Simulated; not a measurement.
A set of 12 reactions (group exchange), with CCSD(T)/CBS values in kJ/mol:

```tsv
reaction	ΔE
`NB[SeH]` + `CBr` → `NBCBr` + H₂Se	46.2
`[AlH2][CH2][SiH2][SeH]` + `F[SiH2][SiH3]` → `F[SiH]([SiH3])[CH2][AlH2]` + `[SiH3][SeH]`	24.8
`N#[C][Al]([F])[F]` + `CCC[S][AlH2]` → `[F][Al]([F])[S][AlH2]` + `CCCC#N`	-127.8
`F[SiH2]/N=[CH]/[GaH2]` + `F/C=C/F` → `F/C=[C](/F)[GaH2]` + `C=N[SiH2]F`	-17.3
`[F][AlH2]` + `CBNCO` → `CB[NH][AlH2]` + `OCF`	121.2
`F[CH2][SnH2][F]` + SiH₄ → `F[CH2][SnH2][SiH3]` + H–F	26.2
`CBOCN` + `C[SiH2]NCO` → `CBN[SiH2]C` + `NCOCO`	13.4
`C=C[Si](O)(O)S` + SiH₄ → `C=C[Si](O)(O)[SiH3]` + H₂S	78.0
`[CH3][AlH][O][SiH2]O` + `FCBr` → `O[SiH2]C(F)Br` + `[CH3][AlH][OH]`	146.1
`B[SiH](F)CC` + `CCC(C)Br` → `B[SiH](F)Br` + `CCC(C)CC`	-98.7
`C=C([SiH3])BC` + `CCN` → `CBC(C)N` + `C=C[SiH3]`	27.4
`COCCCl` + GeH₄ → `Cl[CH2][GeH3]` + `COC`	-7.2
```

Program: an electronic-structure code. Geometries: PBE0-D4/def2-TZVP. ΔE: electronic, gas phase. CBS: MP2 limit from def2 TZ/QZ plus the TZ coupled-cluster correction, frozen cores. This one scheme is used for every species. Double bonds are as drawn, so ΔE can hold a change between cis and trans. Functionals use def2-TZVPP. B3LYP here is the variant with VWN-RPA as its local correlation; programs differ in this. Elements past krypton have def2 core potentials. For Br, Ga, Ge, Se, Sn outer-core shells are correlated without core-valence functions, which leaves a few kJ/mol of doubt a bond. Scalar relativity is left out up to krypton. One conformer a species, not always the lowest. Close contacts that the SMILES don't draw, and that count in the energies: Se···Al 2.70 Å in `[AlH2][CH2][SiH2][SeH]`; Al···F 1.99 Å in `[F][Al]([F])[S][AlH2]`; Ga···N 2.25 Å in `F[SiH2]/N=[CH]/[GaH2]`; H···Al 1.95 Å in `CB[NH][AlH2]`.

**Question.** Give the mean, mean absolute and largest difference (level minus CCSD(T)/CBS, kJ/mol) for: r2SCAN-D4, B3LYP-D4, B2PLYP, PBE, B3LYP, HF/def2-TZVPP, SCS-MP2/def2-TZVPP, CCSD/def2-TZVPP, CCSD(T)/def2-TZVPP, HF/def2-QZVPP, MP2/def2-QZVPP, SCS-MP2/def2-QZVPP, HF/CBS(def2), CCSD/CBS(def2). (Best estimate.)

**Answer.** The calculation gave: 
```tsv
level	mean	mean absolute	largest
r2SCAN-D4	-2.2	4.3	-14.2
B3LYP-D4	0.6	3.2	10.3
B2PLYP	2.3	3.3	13.5
PBE	-4.0	4.9	-14.5
B3LYP	1.9	4.5	18.2
HF/def2-TZVPP	8.0	10.0	30.1
SCS-MP2/def2-TZVPP	3.4	3.9	9.0
CCSD/def2-TZVPP	1.0	1.7	7.0
CCSD(T)/def2-TZVPP	0.3	1.2	2.8
HF/def2-QZVPP	8.6	10.6	33.6
MP2/def2-QZVPP	1.6	3.1	8.5
SCS-MP2/def2-QZVPP	3.5	4.2	10.2
HF/CBS(def2)	8.7	10.7	34.1
CCSD/CBS(def2)	0.8	1.4	4.2
```

The largest T1 diagnostic in the set is 0.015, for `F[SiH2]/N=[CH]/[GaH2]` (customary mark 0.02).

CCSD(T)/CBS is a level of theory with its own doubt, and the functionals carry their triple-zeta basis error, so these figures describe this set and don't rank the functionals.

Wall times of runs on species here (2 to 20 atoms): PBE0-D4/def2-TZVPP single point (47 runs), 0.15 to 6 s each on 2 to 4 threads, plus one NVIDIA H100 GPU for 4 of the runs; r2SCAN-D4/def2-TZVPP single point (47 runs), 0.45 to 9.5 s each on 2 to 4 threads, plus one NVIDIA H100 GPU for 4 of the runs; PBE0-D4/def2-TZVP relaxation (47 runs), 0.6 s to 2.5 min each on 2 to 4 threads, plus one NVIDIA H100 GPU for 4 of the runs; PBE0-D4/def2-TZVP vibrational analysis (31 runs), 1.2 s to 3.6 min each on 2 to 4 threads, plus one NVIDIA H100 GPU for one of the runs. They ran on various AMD EPYC, Arm Neoverse and Intel Xeon processors (where recorded). Some hosts and some GPUs were shared with other jobs. The program was a development build.
